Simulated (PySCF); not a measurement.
Work out the structure from these simulated measurements.

Formula: C5H6ClNSi.

* 13C NMR: chemical shifts (computed TMS as zero) by class: 164.2 (1 C), 154.7 (1 C), 143.8 (1 C), 140.7 (1 C), 137.2 (1 C) ppm [GIAO PBE0/pcSseg-1]
* Dipole: 1.73 D [PBE0/def2-SVPD]
* Rotational structure: rotational constants A, B, C: 5.556, 0.678, 0.609 GHz [GFN2-xTB]
* UV, first state: lowest singlet excitation: 4.48 eV (277 nm, f = 0.004) [TDDFT PBE0/def2-SVPD]
* Triplet: lowest triplet excitation (Tamm–Dancoff): 3.81 eV [TDA PBE0/def2-SVPD]
* Polarisability: 106.5 au [PBE0/def2-SVPD]

Gas-phase values; electronic properties from PySCF, density fitting. Levels stand in brackets. Geometry: GFN2-xTB; no solvent, vibrations or thermal averaging. Each NMR value is the plain mean over a class of atoms that symmetry, rotation or inversion makes alike.

Question: What is the compound? Reason from the data.

Answer: Numbering: `[SiH3:1][c:2]1[cH:3][cH:4][c:5]([Cl:6])[cH:7][n:8]1`. Its formula, C5H6ClNSi, gives 4 degrees of unsaturation: 1 ring and 3 π bonds in the structure found (Kekulé form). 5 carbons fall into 5 classes; from least to most shielded: substituted aromatic carbon [C2] (164.2 ppm), aromatic CH next to a ring nitrogen [C7] (154.7 ppm), aromatic C–Cl carbon [C5] (143.8 ppm), aromatic CH carbon [C4] (140.7 ppm), aromatic CH carbon [C3] (137.2 ppm). S1 is mainly HOMO→LUMO (weight 0.98); the largest Löwdin shares of the orbital it empties are 0.53 on the pyridine-type nitrogen, 0.12 on the substituted aromatic carbon, 0.10 on the aromatic CH next to a ring nitrogen and 0.06 on the SiH3 silicon, of the orbital it fills 0.21 on the pyridine-type nitrogen, 0.20 on an aromatic CH carbon, 0.15 on the substituted aromatic carbon and 0.14 on the aromatic C–Cl carbon. By its constants the optimised geometry is an asymmetric top. Structure: `c1(ccc(Cl)cn1)[SiH3]`. Computed isomers that give other values at the same levels: `C[Si@]1(Cl)CC=C1C#N` (rotational constant A: 1.867 GHz; this holds for the one conformer computed); `N#C[C@@]1([SiH3])C=C(Cl)C1` (13C chemical shifts (computed TMS as zero) by class: 146.2 (1 C), 140.8 (1 C), 124.0 (1 C), 49.3 (1 C), 19.9 (1 C) ppm); `N#CCC1=C[SiH2][C@@H]1Cl` (13C chemical shifts (computed TMS as zero) by class: 168.1 (1 C), 143.6 (1 C), 119.6 (1 C), 52.2 (1 C), 21.2 (1 C) ppm). The assignments are read from this structure; whether some other isomer fits the data as well wasn't checked.

Time and hardware: 5 timed runs behind this (inputs of 14 atoms) took 31 s to 2.7 min of wall time each (median 62 s), on one thread of various Arm Neoverse and Intel Xeon processors. For example: PBE0/pcSseg-1 NMR shielding (3 runs), 31 to 62 s each; TDDFT PBE0/def2-SVPD, 2.7 min. This isn't a like-for-like benchmark. The hosts were shared with other jobs, which can slow a run.
